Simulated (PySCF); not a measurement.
Two species compared at the same levels of theory.

First species: C₅H₁₄AlN.
Numbering: `[CH3:1][N+:2]1([CH3:3])[CH2:4][CH2:5][CH2:6][AlH2-:7]1` (hydrogens: H8, H9, H10 on C1; H11, H12, H13 on C3; H14, H15 on C4; H16, H17 on C5; H18, H19 on C6; H20, H21 on Al7)

Structure used (PBE0-D3(BJ)/def2-SVP), in Å, numbered top down from 1:
```xyz
21
C5H14AlN angstrom
C     -1.255    1.455   -0.217
N     -0.409    0.297    0.080
C     -1.219   -0.778    0.663
C      0.304   -0.169   -1.134
C      1.468   -1.081   -0.765
C      2.377   -0.390    0.260
Al     1.176    0.758    1.378
H     -2.034    1.195   -0.956
H     -0.637    2.273   -0.609
H     -1.741    1.803    0.705
H     -1.708   -0.416    1.576
H     -0.583   -1.628    0.939
H     -1.987   -1.120   -0.055
H     -0.415   -0.646   -1.826
H      0.696    0.732   -1.634
H      1.075   -2.028   -0.358
H      1.988   -1.361   -1.698
H      3.102    0.259   -0.263
H      2.974   -1.130    0.816
H      0.632    0.234    2.797
H      1.310    2.351    1.193
```

Second species: SbH2Br.
SMILES: `[H][Sb]([H])[Br]`

Levels: B3LYP/def2-SVPD for HOMO energy, LUMO energy, HOMO–LUMO gap and static isotropic polarisability; TDDFT B3LYP/def2-SVPD for lowest singlet excitation; TDA B3LYP/def2-SVPD for lowest triplet excitation (Tamm–Dancoff); ΔSCF B3LYP/def2-SVPD for vertical ionisation energy. Geometries: PBE0-D3(BJ)/def2-SVP. Each structure is a single optimised conformer of the isolated species (atoms past krypton carry core potentials, spin–orbit coupling is left out); the electronic structure was computed with PySCF and density fitting.

| property | column X | column Y |
| --- | --- | --- |
| HOMO energy | -6.57 eV | -7.35 eV |
| LUMO energy | 0.01 eV | -2.26 eV |
| HOMO–LUMO gap | 6.58 eV | 5.09 eV |
| lowest singlet excitation | 5.82 eV | 4.16 eV |
| lowest triplet excitation (Tamm–Dancoff) | 5.69 eV | 3.52 eV |
| static isotropic polarisability | 97.8 au | 67.3 au |
| vertical ionisation energy | 8.70 eV | 9.68 eV |

Which column belongs to which species?

Column X is the first species and column Y the second. The first has 21 atoms and 64 electrons, the second 4 and 88.

How does each property change from the first species to the second?

HOMO energy -0.78 eV; LUMO energy -2.27 eV; HOMO–LUMO gap -1.49 eV; lowest singlet excitation -1.66 eV; lowest triplet excitation (Tamm–Dancoff) -2.17 eV; static isotropic polarisability -30.5 au; vertical ionisation energy +0.98 eV.

On the first: The principal polarisabilities are 91.1, 100.1 and 102.0 au; their mean is the isotropic value. No computed singlet falls in the visible range (750 to 380 nm, 1.65 to 3.26 eV); S1 lies 2.56 eV above its blue end.

On the second: The vertical singlet–triplet gap S1 − T1 is 0.64 eV (TDDFT singlet less Tamm–Dancoff triplet; S1: HOMO→LUMO, weight 0.97; T1: HOMO→LUMO, weight 0.98). No computed singlet falls in the visible range (750 to 380 nm, 1.65 to 3.26 eV); S1 lies 0.90 eV above its blue end. Atoms past krypton carry effective core potentials; spin–orbit coupling is left out.

Run times: of two timed runs behind this (TDDFT B3LYP/def2-SVPD; inputs of 4 to 21 atoms), the shorter took 15 s of wall time and the longer 4.4 min, on one thread (processor not recorded).
